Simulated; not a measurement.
Kinetic energies: the exact non-interacting value of the Kohn-Sham orbitals and orbital-free approximations, in hartree. Species: K [Ar] 4s1; Bh [Rn] 5f14 6d5 7s2. All-electron calculation, non-relativistic Kohn-Sham, PBE, spin-polarised, spherical densities, point nucleus. Program: a radial shooting solver on a logarithmic mesh with Libxc functionals. Every spin shell is full or empty, so the densities are truly spherical. Functionals are evaluated on that one density, not self-consistently.

| functional | K | Bh |
|---|---|---|
| exact | 599.071 | 36733.1 |
| Thomas-Fermi | 557.22 | 35194 |
| von Weizsacker | 344.55 | 11786 |
| TF + vW | 901.77 | 46981 |
| TF + vW/9 | 595.50 | 36504 |
| TF + vW/5 | 626.13 | 37552 |
| LC94 | 599.85 | 36749 |
| APBEK | 600.57 | 36754 |
| revAPBEK | 602.49 | 36797 |
| Perdew 92 | 595.57 | 36507 |
| Thakkar | 598.20 | 36422 |
| Pearson | 590.66 | 36459 |
| LKT | 769.84 | 41977 |
| PG1 | 736.47 | 40810 |
| DePristo-Kress | 599.41 | 36662 |

Timing: of two timed runs behind this, the shorter took 0.22 s of wall time and the longer 0.52 s, on one thread (processor not recorded).
